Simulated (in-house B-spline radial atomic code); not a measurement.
## Md⁶⁺: [Xe] 4f14 5d9 5f9 6s2 6p6 9g1 (an excited or competing configuration)

Computed with an all-electron radial atomic-structure program (B-spline basis): Dirac-Hartree-Fock, average of configuration, Fermi nucleus of rms radius 5.89206 fm.

Effective charges: Z_r = [3n² - l(l+1)]/(2<r>) from the radius, Z_e = n√(-2ε) from the energy, and Slater's rules. Values are occupation-weighted means over j. An effective charge above Z reflects the relativistic contraction of the inner shells.

```json
{"shell": "1s", "electrons": "2", "ε (eV)": "-146790", "<r> (bohr)": "0.01181", "Z_r": "127.00", "Z_e": "103.87", "Slater": "100.70"}
{"shell": "2s", "electrons": "2", "ε (eV)": "-28743", "<r> (bohr)": "0.04864", "Z_r": "123.36", "Z_e": "91.93", "Slater": "96.85"}
{"shell": "2p", "electrons": "6", "ε (eV)": "-23683", "<r> (bohr)": "0.0465", "Z_r": "107.53", "Z_e": "83.44", "Slater": "96.85"}
{"shell": "3s", "electrons": "2", "ε (eV)": "-7645.9", "<r> (bohr)": "0.1272", "Z_r": "106.09", "Z_e": "71.12", "Slater": "89.75"}
{"shell": "3p", "electrons": "6", "ε (eV)": "-6231.7", "<r> (bohr)": "0.1326", "Z_r": "94.30", "Z_e": "64.20", "Slater": "89.75"}
{"shell": "3d", "electrons": "10", "ε (eV)": "-4904.6", "<r> (bohr)": "0.1232", "Z_r": "85.22", "Z_e": "56.96", "Slater": "79.85"}
{"shell": "4s", "electrons": "2", "ε (eV)": "-2183.7", "<r> (bohr)": "0.2743", "Z_r": "87.48", "Z_e": "50.68", "Slater": "73.25"}
{"shell": "4p", "electrons": "6", "ε (eV)": "-1709.9", "<r> (bohr)": "0.2965", "Z_r": "77.57", "Z_e": "44.84", "Slater": "73.25"}
{"shell": "4d", "electrons": "10", "ε (eV)": "-1211.8", "<r> (bohr)": "0.3096", "Z_r": "67.83", "Z_e": "37.75", "Slater": "61.85"}
{"shell": "4f", "electrons": "14", "ε (eV)": "-750.57", "<r> (bohr)": "0.2992", "Z_r": "60.16", "Z_e": "29.71", "Slater": "50.45"}
{"shell": "5s", "electrons": "2", "ε (eV)": "-607.73", "<r> (bohr)": "0.5578", "Z_r": "67.23", "Z_e": "33.42", "Slater": "43.35"}
{"shell": "5p", "electrons": "6", "ε (eV)": "-449.23", "<r> (bohr)": "0.6243", "Z_r": "58.46", "Z_e": "28.73", "Slater": "43.35"}
{"shell": "5d", "electrons": "9", "ε (eV)": "-274.17", "<r> (bohr)": "0.7195", "Z_r": "47.95", "Z_e": "22.45", "Slater": "30.20"}
{"shell": "6s", "electrons": "2", "ε (eV)": "-172.91", "<r> (bohr)": "1.164", "Z_r": "46.41", "Z_e": "21.39", "Slater": "16.45"}
{"shell": "6p", "electrons": "6", "ε (eV)": "-125.3", "<r> (bohr)": "1.361", "Z_r": "38.95", "Z_e": "18.21", "Slater": "16.45"}
{"shell": "5f", "electrons": "9", "ε (eV)": "-119.13", "<r> (bohr)": "0.9127", "Z_r": "34.51", "Z_e": "14.80", "Slater": "21.20"}
{"shell": "9g", "electrons": "1", "ε (eV)": "-8.5533", "<r> (bohr)": "15.1", "Z_r": "7.38", "Z_e": "7.14", "Slater": "-"}
```

The least bound orbital is 9g7/2 at -8.55 eV, and it is also the most diffuse (<r> = 15.11 bohr). The part-filled 5d shell lies below the filled 6p shell in orbital energy.

Spin-orbit splittings of the orbital energies (j = l + 1/2 above j = l - 1/2 when positive): 2p 6164 eV, 3p 1467 eV, 3d 277.8 eV, 4p 404.8 eV, 4d 71.85 eV, 4f 19.82 eV, 5p 106.3 eV, 5d 16.34 eV, 6p 23.3 eV, 5f 2.775 eV, 9g -0.006758 eV.

For the 1s electron the small component carries 15.9 % of the norm, the zero-frequency Breit interaction raises the level by 713.2 eV, self-energy by 518.4 eV, and vacuum polarisation lowers it by 149.9 eV.

Run time: the run behind this took 2.5 s on one thread (processor not recorded).
